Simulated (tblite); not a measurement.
Parent: `[CH3:1][C@@:2]1([F:3])[CH2:4][CH2:5][CH2:6][C@H:7]([F:8])[CH2:9]1` with C1–C2–C4–C5 74°, C2–C4–C5–C6 56°, C4–C5–C6–C7 -58°, C5–C6–C7–F8 178°, C7H12F2.

The geometries are computed with GFN2-xTB (gas phase). One conformer each, not checked by frequencies here.

```tsv
coordinate of the parent	value
C1–C2	1.523 Å
C2–F3	1.400 Å
C2–C4	1.531 Å
C4–C5	1.526 Å
C5–C6	1.525 Å
C6–C7	1.523 Å
C7–F8	1.384 Å
C7–C9	1.524 Å
C2–C9	1.530 Å
C1–C2–F3	106.4°
C1–C2–C4	113.0°
C1–C2–C9	112.9°
F3–C2–C4	106.8°
F3–C2–C9	106.5°
C4–C2–C9	110.7°
C2–C4–C5	112.1°
C4–C5–C6	110.8°
C5–C6–C7	109.8°
C6–C7–F8	109.3°
C6–C7–C9	111.3°
F8–C7–C9	108.6°
C2–C9–C7	111.7°
```

**Question.** In one relative the bonds that all share with the parent change as follows (parent's numbers): C2–F3 +0.011, C2–C4 -0.005, C4–C5 -0.002, C5–C6 0.000, C6–C7 0.000, C7–F8 +0.001, C7–C9 -0.002, C2–C9 -0.004 Å. Which is it?
A. `[CH3:1][C@@:2]1([F:3])[CH2:4][CH2:5][CH:6]=[C:7]([F:8])[CH2:9]1` with C1–C2–C4–C5 64°, C2–C4–C5–C6 45°, C4–C5–C6–C7 -14°, C6–C7–C9–C2 -16°
B. `[F:1][C@@H:2]1[CH2:3][CH2:4][CH2:5][C@@:6]([F:7])([SiH3:8])[CH2:9]1` with F1–C2–C3–C4 -178°, C2–C3–C4–C5 57°, C3–C4–C5–C6 -58°, C4–C5–C6–F7 171°

**Answer.** B. The changes in all of them (Å):

| SMILES | C2–F3 | C2–C4 | C4–C5 | C5–C6 | C6–C7 | C7–F8 | C7–C9 | C2–C9 |
| --- | --- | --- | --- | --- | --- | --- | --- | --- |
| C[C@@]1(F)CCC=C(F)C1 | -0.002 | -0.002 | +0.001 | -0.029 | -0.202 | -0.027 | -0.032 | 0.000 |
| F[C@@H]1CCC[C@@](F)([SiH3])C1 | +0.011 | -0.005 | -0.002 | 0.000 | 0.000 | +0.001 | -0.002 | -0.004 |

Atoms are paired thus: C[C@@]1(F)CCC=C(F)C1: C1 = C1, C2 = C2, F3 = F3, C4 = C4, C5 = C5, C6 = C6, C7 = C7, F8 = F8, C9 = C9; F[C@@H]1CCC[C@@](F)([SiH3])C1: C2 = C6, F3 = F7, C4 = C5, C5 = C4, C6 = C3, C7 = C2, F8 = F1, C9 = C9.

Time and hardware: 3 timed runs behind this (GFN2-xTB geometry optimisation; inputs of 19 to 21 atoms) took 0.33 to 1.7 s of wall time each, on one thread of Arm Neoverse N1 or Arm Neoverse V1. The hosts were shared with other jobs, which can slow a run.
